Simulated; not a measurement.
`C[Si](F)(F)[SnH3]` + `COC(C)=N` → `CO[C](=N)[SnH3]` + `C[Si](C)(F)F`  (formal exchange of groups at the Sn–Si bond)

Calculated with an electronic-structure code (gas phase, PBE0-D4/def2-TZVP geometries, no zero-point term in ΔE). CCSD(T)/CBS adds triple-zeta CCSD(T) − MP2 to the extrapolated MP2 energy (def2 sets, frozen cores). DFT in def2-TZVPP. B3LYP here is the variant with VWN-RPA as its local correlation; programs differ in this. def2 core potentials past Kr. For Sn outer-core shells are correlated without core-valence functions, which leaves a few kJ/mol of doubt a bond. Each species was taken in one conformer, which may not be the lowest.

```tsv
level	ΔE (kcal/mol)
PBE-D4	5.2
r2SCAN-D4	4.0
B3LYP-D4	4.2
r2SCAN	4.1
B3LYP	4.5
HF/def2-TZVPP	5.4
SCS-MP2/def2-TZVPP	2.2
MP2/CBS(def2)	3.1
```

(1) What does CCSD(T)/CBS give? (Best estimate.)

Largest T1 diagnostic among the species: 0.014.

Answers

(1) The program gave: +3.6 kcal/mol. The listed levels differ from it by 1.6, 0.4, 0.6, 0.5, 0.9, 1.8, -1.4, -0.5 kcal/mol.

In def2-TZVPP, CCSD(T) changes the Hartree–Fock value by −3.0 kcal/mol (the triples alone add −0.6 kcal/mol) and MP2 changes it by −3.4 kcal/mol.

CCSD(T)/CBS has its own doubt, a few kJ/mol and more with outer-core shells, so smaller differences from it don't rank the levels.

Wall times of runs on species here (11 to 12 atoms): PBE0-D4/def2-TZVPP single point (4 runs), 2.6 to 7 s each on 2 to 4 threads; CCSD(T)/def2-TZVPP single point (4 runs), 3.2 s to 9.5 min each on 2 to 4 threads, plus one NVIDIA H100 GPU for one of the runs. They ran on various AMD EPYC, Arm Neoverse and Intel Xeon processors. The hosts and some GPUs were shared with other jobs. The program was a development build.
